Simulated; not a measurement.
Results of a calculation; reference values are marked as such.
All-electron atom: Np3+ in [Rn] 5f4.

Code: a radial shooting solver on a logarithmic mesh with Libxc functionals. Model: Dirac Kohn-Sham, RPBE, spin-unpolarised, spherical densities, point nucleus; open shells are shared between the two j in proportion to 2j + 1.

Energy parts (eV):
total: -785832.10
kinetic: 970479.22
electron-nucleus: -2033398.45
Hartree: 290381.29
exchange-correlation: -13294.15

Orbitals (lengths in bohr, moments of r in powers of bohr; r(90%) holds 90 % of the orbital's charge):
| orbital | occ. | eigenvalue (eV) | <r^4> | r(90%) |
|---|---|---|---|---|
| 1s1/2 | 2 | -118965.7 | 1.843e-07 | 0.0249 |
| 2s1/2 | 2 | -22327.69 | 0.00002489 | 0.0880 |
| 2p1/2 | 2 | -21529.67 | 0.00001422 | 0.0762 |
| 2p3/2 | 4 | -17487.76 | 0.00002735 | 0.0899 |
| 3s1/2 | 2 | -5673.770 | 0.0008851 | 0.214 |
| 3p1/2 | 2 | -5312.796 | 0.0007504 | 0.206 |
| 3p3/2 | 4 | -4378.718 | 0.001208 | 0.232 |
| 3d3/2 | 4 | -3813.055 | 0.0007628 | 0.207 |
| 3d5/2 | 6 | -3624.821 | 0.0008737 | 0.214 |
| 4s1/2 | 2 | -1473.012 | 0.01787 | 0.450 |
| 4p1/2 | 2 | -1310.158 | 0.01818 | 0.453 |
| 4p3/2 | 4 | -1065.319 | 0.02799 | 0.504 |
| 4d3/2 | 4 | -807.7517 | 0.02921 | 0.512 |
| 4d5/2 | 6 | -762.9028 | 0.03289 | 0.527 |
| 4f5/2 | 6 | -424.2833 | 0.03448 | 0.534 |
| 4f7/2 | 8 | -412.4858 | 0.03652 | 0.542 |
| 5s1/2 | 2 | -347.2300 | 0.3193 | 0.922 |
| 5p1/2 | 2 | -283.6266 | 0.3827 | 0.966 |
| 5p3/2 | 4 | -224.9825 | 0.5946 | 1.08 |
| 5d3/2 | 4 | -132.2029 | 1.001 | 1.23 |
| 5d5/2 | 6 | -123.4811 | 1.142 | 1.27 |
| 5f5/2 | 1.71429 | -27.3745 | 9.401 | 2.13 |
| 5f7/2 | 2.28571 | -26.3717 | 10.48 | 2.19 |
| 6s1/2 | 2 | -72.5566 | 7.485 | 2.03 |
| 6p1/2 | 2 | -53.9572 | 11.76 | 2.28 |
| 6p3/2 | 4 | -44.0789 | 19.61 | 2.59 |

The highest occupied level is 5f7/2 at -26.372 eV. The density falls to 0.001 e/bohr^3 at r = 3.58 bohr.

The run behind this took 0.29 s (wall time) on one thread (processor not recorded).
